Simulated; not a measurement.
Program: an electronic-structure code.

input.yaml

```yaml
crystal:
  periodic: [false, false, false]
  atoms:
    - { symbol: C, position_ang: [-0.592669, 1.216523, -0.656908] }
    - { symbol: Al, position_ang: [0.143056, -0.560203, -0.336184] }
    - { symbol: "N", position_ang: [0.709605, -1.134256, 1.247965] }
    - { symbol: F, position_ang: [0.276738, -1.66308, -1.603805] }
    - { symbol: H, position_ang: [0.010156, 1.763948, -1.411881] }
    - { symbol: H, position_ang: [-0.626456, 1.833682, 0.264092] }
    - { symbol: H, position_ang: [-1.625337, 1.149234, -1.059772] }
    - { symbol: H, position_ang: [1.096673, -2.063291, 1.427374] }
    - { symbol: H, position_ang: [0.696733, -0.588857, 2.112017] }
basis:
  gaussian: { orbitals: def2-SVP }
hamiltonian:
  xc: pbe
  dispersion: d4
neb:
  order_check: false
  images: 7
  f_tol: 0.05
  max_iterations: 8
  initial_path: idpp
  final_atoms:
    - { symbol: C, position_ang: [-0.592669, 1.216523, -0.656908] }
    - { symbol: Al, position_ang: [0.143056, -0.560203, -0.336184] }
    - { symbol: "N", position_ang: [0.709605, -1.134256, 1.247965] }
    - { symbol: F, position_ang: [0.276738, -1.66308, -1.603805] }
    - { symbol: H, position_ang: [0.010156, 1.763948, -1.411881] }
    - { symbol: H, position_ang: [-0.626456, 1.833682, 0.264092] }
    - { symbol: H, position_ang: [-1.625337, 1.149234, -1.059772] }
    - { symbol: H, position_ang: [1.096673, -2.063291, 1.427374] }
    - { symbol: H, position_ang: [0.696733, -0.588857, 2.112017] }
```

Command:

```bash
$ dft run input.yaml --threads 1 --pin off --max-ram 2048MiB --backend cpu --events-out ev --progress --plain --runs-dir out
```

What happens when this is run?

The program refused the input.

```
Error: invalid value for `neb.final_atoms`: is identical to crystal.atoms — the two endpoints must differ for a path to exist
```

Run time: the PBE-D4/def2-SVP path search behind this (9 atoms in its input) lasted 0.09 s of wall time on one thread of AMD EPYC (Zen 3). The host was shared, and the program was a development build.
